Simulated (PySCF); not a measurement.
Compound: C2H6Si2.
Numbering: `[SiH3:1][C:2]#[C:3][SiH3:4]` (hydrogens: H5, H6, H7 on Si1; H8, H9, H10 on Si4)

Geometry (GFN2-xTB, Å), atoms numbered from 1 in this order:
```xyz
10
C2H6Si2 angstrom
Si     2.4231   -0.3916    0.2037
C      0.5987   -0.0963    0.2473
C     -0.5969    0.0967    0.2755
Si    -2.4214    0.3926    0.3175
H      2.6673   -1.8083    0.4881
H      2.9147   -0.0426   -1.1320
H      3.0507    0.4555    1.2215
H     -3.0479   -0.4499   -0.7051
H     -2.6643    1.8107    0.0386
H     -2.9150    0.0378    1.6512
```

PySCF, density fitting, gas phase, GFN2-xTB geometry. The standard run uses grid level 2 after a coarse-grid start, the def2-universal JK fitting basis (with tight functions added where the orbital basis needs them), an energy threshold of 1e-9 Eh and DIIS. The changed runs have no coarse-grid stage.

**Question.** Standard PBE0/pcSseg-1: E = -658.361741 Eh, HOMO -8.113 eV, LUMO -0.437 eV, dipole 0.002 D, 11 cycles (coarse-grid cycles included). What changes at PBE0/pcSseg-1 with: fitting basis def2-qzvpp-jkfit?

**Answer.** E = -658.361770 Eh (-0.029 mEh), HOMO -8.113 eV (0.000), LUMO -0.437 eV (0.000), dipole 0.002 D (0.000), 9 SCF cycles. Of the changed settings only the fitting basis enters the energy expression; the total energy moves by 0.02 kcal/mol.

The cycles:
```
cycle   1  E = -658.3315578774  dE =  6.732e-02  |g| = 3.384e-01  |ddm| = 2.896e+00
cycle   2  E = -658.3268468809  dE =  4.711e-03  |g| = 3.479e-01  |ddm| = 8.218e-01
cycle   3  E = -658.3615179409  dE = -3.467e-02  |g| = 2.737e-02  |ddm| = 4.295e-01
cycle   4  E = -658.3617598916  dE = -2.420e-04  |g| = 6.215e-03  |ddm| = 5.159e-02
cycle   5  E = -658.3617699077  dE = -1.002e-05  |g| = 8.350e-04  |ddm| = 8.791e-03
cycle   6  E = -658.3617700728  dE = -1.651e-07  |g| = 2.931e-04  |ddm| = 1.296e-03
cycle   7  E = -658.3617700812  dE = -8.429e-09  |g| = 2.302e-04  |ddm| = 3.403e-04
cycle   8  E = -658.3617700948  dE = -1.363e-08  |g| = 1.297e-05  |ddm| = 1.673e-04
cycle   9  E = -658.3617700949  dE = -5.411e-11  |g| = 1.212e-06  |ddm| = 2.322e-05
```

Cost: of two timed runs behind this (PBE0/pcSseg-1 NMR shielding; inputs of 10 atoms), the shorter needed 5.1 s of wall time and the longer 5.5 s, on one thread of AMD EPYC 7R13 (where recorded). Some hosts were shared with other jobs, which can slow a run.
